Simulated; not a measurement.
Isolated molecules relaxed with PBE0-D4/def2-TZVP; ΔE leaves out vibrations. CCSD(T)/CBS is the MP2 limit (def2-TZVPP, def2-QZVPP) plus CCSD(T) − MP2 in def2-TZVPP, frozen cores. Functionals use def2-TZVPP. HSE06 is defined as in plane-wave codes. For Ga outer-core shells are correlated without core-valence functions, which leaves a few kJ/mol of doubt a bond. Scalar relativity is left out up to krypton. One conformer a species, not always the lowest. Close contacts that the SMILES don't draw, and that count in the energies: Ga···S 2.70 Å in `N[SiH](S)[GaH2]`.

`N[SiH](S)[GaH2]` + `CNC` → `C[N](C)[GaH2]` + `N[SiH2]S`  (cleavage of the Ga–Si bond)

Question: Is it downhill or uphill in electronic energy at CCSD(T)/CBS, and by how much? (An estimate is asked.)

Answer: Computed: Downhill: ΔE = -0.44 eV.

Question: What do these levels give: ωB97M-V, HSE06, CAM-B3LYP, RPA@PBE/def2-TZVPP, MP2/def2-TZVPP, CCSD/CBS(def2)? (Estimate.)

Answer: the program gave: ωB97M-V -0.38, HSE06 -0.25, CAM-B3LYP -0.49, RPA@PBE/def2-TZVPP -0.48, MP2/def2-TZVPP -0.52, CCSD/CBS(def2) -0.47 eV.

Largest T1 diagnostic among the species: 0.015.

Leaving LDA and LC-ωPBE aside and taking each functional with its dispersion term where it has one, the values, not all of them listed here, spread over 0.28 eV, from CAM-B3LYP-D4 to PBE-D4. From BLYP to BHLYP (50 % exact exchange), in def2-TZVPP and without D4, ΔE moves by −0.08 eV. In def2-TZVPP, CCSD(T) changes the Hartree–Fock value by +0.15 eV (the triples alone add +0.03 eV) and MP2 changes it by +0.09 eV.

Wall times of runs on species here (8 to 12 atoms): PBE-D4/def2-TZVPP single point (4 runs), 1.8 to 4.7 s each on 2 to 4 threads; PBE0-D4/def2-TZVP vibrational analysis (4 runs), 67 s to 2.8 min each on 2 to 4 threads, plus one NVIDIA H100 GPU for one of the runs. They ran on AMD EPYC 7R13 or Arm Neoverse V1 (where recorded). Some hosts and some GPUs were shared, so the times are rough. The program was a development build.
